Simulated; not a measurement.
Polarisability of the magnesium ion Mg2+, [Ne], at imaginary frequency. Method: scalar-relativistic Kohn-Sham, PBE, spin-polarised, spherical densities, finite nucleus; Fermi nuclear charge, rms radius 3.057 fm; computed with a radial shooting solver on a logarithmic mesh with Libxc functionals. Response by self-consistent Sternheimer equations with the Hartree and adiabatic LDA kernel, the relativistic mass of each level held fixed and spin-orbit coupling left out.

w (hartree),alpha1(iw) (bohr^3),alpha2(iw) (bohr^5)
0.00266,0.5144,0.6079
0.0143,0.5144,0.6079
0.0360,0.5143,0.6078
0.0697,0.5141,0.6075
0.118,0.5135,0.6068
0.186,0.5120,0.6053
0.280,0.5091,0.6021
0.413,0.5030,0.5955
0.605,0.4908,0.5821
0.892,0.4667,0.5555
1.35,0.4205,0.5040
2.12,0.3400,0.4126
3.59,0.2238,0.2758
6.94,0.1016,0.1253
17.5,0.02314,0.02735

Static values: alpha1 = 0.5144 bohr^3 (0.07623 angstrom^3; uncoupled 0.5827), alpha2 = 0.6079 bohr^5, alpha3 = 1.299 bohr^7. C6 = 0.6223, C8 = 3.747, triple-dipole C9 = 0.2303 atomic units. One-pole (London) frequency 4 C6 / (3 alpha1^2) = 3.136 hartree, against 2.451 for minus the highest occupied eigenvalue.

Run time: the calculation behind this took 0.54 s of wall time on one thread (processor not recorded).
